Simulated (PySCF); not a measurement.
Isomers of C6H11OP, mass 130.055 u with the commonest isotopes. The calculation used PBE0/pcSseg-1 in PySCF (dipole) on a GFN2-xTB geometry, gas phase. One conformer each, none proved a minimum here; rigid rotors.

**Question.** Order these by dipole moment, largest first.
A. `[CH3:1][C@@H:2]1[CH2:3][P@@:4]1(=[O:5])[CH:6]1[CH2:7][CH2:8]1` with C3–P4–C6–C7 21°
B. `[CH3:1][C:2]#[C:3][P@H:4](=[O:5])[CH:6]([CH3:7])[CH3:8]` with C3–P4–C6–C7 -53°
C. `[CH3:1][P:2]1[CH2:3][CH2:4][C:5](=[O:6])[CH2:7][CH2:8]1` with C1–P2–C3–C4 -161°, P2–C3–C4–C5 65°, C3–C4–C5–O6 119°, C4–C5–C7–C8 61°
D. `[CH3:1][O:2][C:3]1=[CH:4][CH2:5][CH2:6][P:7]1[CH3:8]` with C1–O2–C3–C4 0°, C3–C4–C5–C6 -13°, C4–C5–C6–P7 19°, C5–C6–P7–C8 81°, O2–C3–P7–C6 -171°
E. `[CH:1]#[C:2][P@@H:3](=[O:4])[C@@H:5]([CH3:6])[CH2:7][CH3:8]` with C2–P3–C5–C6 62°, P3–C5–C7–C8 -60°

**Answer.** B (4.68 D), A (4.20 D), E (4.03 D), C (2.54 D), D (2.19 D).

**Question.** Order these by out-of-plane moment Σ m c² = (Ia + Ib − Ic)/2, largest first.
A. `[CH:1]#[C:2][P@@H:3](=[O:4])[C@@H:5]([CH3:6])[CH2:7][CH3:8]` with C2–P3–C5–C6 62°, P3–C5–C7–C8 -60°
B. `[CH3:1][P:2]1[CH2:3][CH2:4][C:5](=[O:6])[CH2:7][CH2:8]1` with C1–P2–C3–C4 -161°, P2–C3–C4–C5 65°, C3–C4–C5–O6 119°, C4–C5–C7–C8 61°
C. `[CH3:1][C@@H:2]1[CH2:3][P@@:4]1(=[O:5])[CH:6]1[CH2:7][CH2:8]1` with C3–P4–C6–C7 21°
D. `[CH3:1][O:2][C:3]1=[CH:4][CH2:5][CH2:6][P:7]1[CH3:8]` with C1–O2–C3–C4 0°, C3–C4–C5–C6 -13°, C4–C5–C6–P7 19°, C5–C6–P7–C8 81°, O2–C3–P7–C6 -171°
E. `[CH3:1][C:2]#[C:3][P@H:4](=[O:5])[CH:6]([CH3:7])[CH3:8]` with C3–P4–C6–C7 -53°

**Answer.** C (44.92 u·Å²), D (43.25 u·Å²), B (38.78 u·Å²), A (31.24 u·Å²), E (17.73 u·Å²).

**Question.** Order these by rotational constant A, largest first.
A. `[CH3:1][P:2]1[CH2:3][CH2:4][C:5](=[O:6])[CH2:7][CH2:8]1` with C1–P2–C3–C4 -161°, P2–C3–C4–C5 65°, C3–C4–C5–O6 119°, C4–C5–C7–C8 61°
B. `[CH3:1][C@@H:2]1[CH2:3][P@@:4]1(=[O:5])[CH:6]1[CH2:7][CH2:8]1` with C3–P4–C6–C7 21°
C. `[CH3:1][C:2]#[C:3][P@H:4](=[O:5])[CH:6]([CH3:7])[CH3:8]` with C3–P4–C6–C7 -53°
D. `[CH:1]#[C:2][P@@H:3](=[O:4])[C@@H:5]([CH3:6])[CH2:7][CH3:8]` with C2–P3–C5–C6 62°, P3–C5–C7–C8 -60°
E. `[CH3:1][O:2][C:3]1=[CH:4][CH2:5][CH2:6][P:7]1[CH3:8]` with C1–O2–C3–C4 0°, C3–C4–C5–C6 -13°, C4–C5–C6–P7 19°, C5–C6–P7–C8 81°, O2–C3–P7–C6 -171°

**Answer.** A (3349 MHz), B (3140 MHz), C (2861 MHz), D (2791 MHz), E (2578 MHz).

```json
{"SMILES": "CC#C[P@H](=O)C(C)C", "point group": "C1", "Ia (u·Å²)": "176.63", "Ib (u·Å²)": "525.43", "Ic (u·Å²)": "666.60", "κ": "-0.81", "μa (D)": "1.93", "μb (D)": "4.23", "μc (D)": "0.55"}
{"SMILES": "C#C[P@@H](=O)[C@@H](C)CC", "point group": "C1", "Ia (u·Å²)": "181.10", "Ib (u·Å²)": "413.19", "Ic (u·Å²)": "531.81", "κ": "-0.70", "μa (D)": "0.18", "μb (D)": "3.97", "μc (D)": "0.66"}
{"SMILES": "C[C@@H]1C[P@@]1(=O)C1CC1", "point group": "C1", "Ia (u·Å²)": "160.96", "Ib (u·Å²)": "401.20", "Ic (u·Å²)": "472.32", "κ": "-0.82", "μa (D)": "1.91", "μb (D)": "3.73", "μc (D)": "0.25"}
{"SMILES": "CP1CCC(=O)CC1", "point group": "Cs", "Ia (u·Å²)": "150.90", "Ib (u·Å²)": "417.18", "Ic (u·Å²)": "490.52", "κ": "-0.84", "μa (D)": "2.53", "μb (D)": "0.00", "μc (D)": "0.19"}
{"SMILES": "COC1=CCCP1C", "point group": "C1", "Ia (u·Å²)": "196.02", "Ib (u·Å²)": "358.24", "Ic (u·Å²)": "467.75", "κ": "-0.56", "μa (D)": "0.60", "μb (D)": "1.50", "μc (D)": "1.47"}
```

Time and hardware: 5 timed runs behind this (PBE0/pcSseg-1 NMR shielding; inputs of 19 atoms) took 41 s to 3.1 min of wall time each (median 91 s), on one thread of Arm Neoverse N1 or Arm Neoverse V1 (where recorded). Some hosts were shared, so the times are rough.
